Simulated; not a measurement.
A set of 12 reactions (ligand exchange), with CCSD(T)/CBS values in kJ/mol:

```json
{"reaction": "`COB(S)Cl` + HBr → `SB(Cl)Br` + CH₃OH", "ΔE": "59.0"}
{"reaction": "`C[O][SnH]([F])[O]C` + HCl → `C[O][SnH]([Cl])[O]C` + H–F", "ΔE": "-38.1"}
{"reaction": "`OC[SiH2]O` + `O=CO` → `O=CO[SiH2]CO` + H₂O", "ΔE": "0.1"}
{"reaction": "`F[SiH]([SiH3])[SiH2]Cl` + CH₃OH → `CO[SiH](F)[SiH3]` + `[SiH3]Cl`", "ΔE": "-116.0"}
{"reaction": "`[OH][Hf]([F])([F])[F]` + HBr → `[F][Hf]([F])([F])[Br]` + H₂O", "ΔE": "-27.0"}
{"reaction": "`OB(S)[SiH2][SiH3]` + `O=CO` → `O=COB(O)S` + `[SiH3][SiH3]`", "ΔE": "-114.9"}
{"reaction": "`N[Si@H](F)N[Si@H](N)F` + `[NH2][GeH2][OH]` → `[NH2][GeH2][O][SiH](N)F` + `N[SiH](N)F`", "ΔE": "-64.6"}
{"reaction": "`[CH3][Zn][Br]` + NH₃ → `[CH3][Zn][NH2]` + HBr", "ΔE": "146.8"}
{"reaction": "`OBOCF` + `[OH][SnH3]` → `OB[O][SnH3]` + `OCF`", "ΔE": "-24.5"}
{"reaction": "`F[SiH]([SiH3])[SiH2]Cl` + `CC[SiH2]O` → `CC[SiH2]O[SiH3]` + `F[SiH2][SiH2]Cl`", "ΔE": "-105.8"}
{"reaction": "`C=[N][SnH2][CH3]` + H–F → `[CH3][SnH2][F]` + `C=N`", "ΔE": "-63.4"}
{"reaction": "`[CH3][Al]([NH2])[SiH2]F` + NH₃ → `[CH3][Al]([NH2])[NH2]` + `F[SiH3]`", "ΔE": "-92.5"}
```

Calculated with an electronic-structure code (gas phase, PBE0-D4/def2-TZVP geometries, no zero-point term in ΔE). CBS: MP2 limit from def2 TZ/QZ plus the TZ coupled-cluster correction, frozen cores. This one scheme is used for every species. Functionals use def2-TZVPP. B3LYP here is the variant with VWN-RPA as its local correlation; programs differ in this. def2 core potentials past Kr. For Br, Ge, Hf, Sn outer-core shells are correlated without core-valence functions, which leaves a few kJ/mol of doubt a bond. Scalar relativity is left out up to krypton. Each species was taken in one conformer, which may not be the lowest.

(1) Give the mean, mean absolute and largest difference (level minus CCSD(T)/CBS, kJ/mol) for: PBE-D4, r2SCAN-D4, PBE0-D4, B3LYP-D4, ωB97M-V, r2SCAN, HF/def2-TZVPP, CCSD/def2-TZVPP, CCSD(T)/def2-TZVPP, HF/def2-QZVPP, MP2/def2-QZVPP, SCS-MP2/def2-QZVPP, HF/CBS(def2), MP2/CBS(def2). (Estimate.)

The largest T1 diagnostic in the set is 0.016, for `O=CO` (customary mark 0.02).

CCSD(T)/CBS is a level of theory with its own doubt, and the functionals carry their triple-zeta basis error, so these figures describe this set and don't rank the functionals.

Answers

(1) The program gave:
| level | mean | mean absolute | largest |
| --- | --- | --- | --- |
| PBE-D4 | 8.4 | 11.3 | 29.0 |
| r2SCAN-D4 | 2.2 | 4.5 | -10.6 |
| PBE0-D4 | 5.8 | 7.1 | 19.1 |
| B3LYP-D4 | 1.6 | 3.6 | -8.6 |
| ωB97M-V | 0.1 | 3.8 | -9.4 |
| r2SCAN | 2.0 | 4.6 | -12.2 |
| HF/def2-TZVPP | -5.6 | 15.7 | -30.2 |
| CCSD/def2-TZVPP | -0.6 | 3.7 | 6.4 |
| CCSD(T)/def2-TZVPP | 0.1 | 2.6 | -6.7 |
| HF/def2-QZVPP | -6.3 | 16.6 | -33.2 |
| MP2/def2-QZVPP | -3.0 | 4.3 | -10.2 |
| SCS-MP2/def2-QZVPP | -3.4 | 4.7 | -13.9 |
| HF/CBS(def2) | -6.4 | 16.7 | -33.6 |
| MP2/CBS(def2) | -2.8 | 4.0 | -9.8 |

Wall-clock times of runs on species here (2 to 15 atoms): PBE-D4/def2-TZVPP single point (40 runs), 0.2 to 5.5 s each on 2 to 4 threads, plus one NVIDIA H100 GPU for 5 of the runs; B3LYP-D4/def2-TZVPP single point (40 runs), 0.25 to 8 s each on 2 to 4 threads, plus one NVIDIA H100 GPU for 5 of the runs; B97M-V/def2-TZVPP single point (27 runs), 0.45 to 13 s each on 2 to 4 threads; MP2/def2-QZVPP single point (25 runs), 4.1 to 29 s each on 2 to 4 threads, plus one NVIDIA H100 GPU for 5 of the runs; PBE0-D4/def2-TZVP relaxation (40 runs), 0.65 s to 1.9 min each on 2 to 4 threads, plus one NVIDIA H100 GPU for 6 of the runs; PBE0-D4/def2-TZVP vibrational analysis (27 runs), 0.8 s to 2.8 min each on 2 to 4 threads. They ran on various AMD EPYC, Arm Neoverse and Intel Xeon processors (where recorded). Some hosts and some GPUs were shared, and the program was a development build.
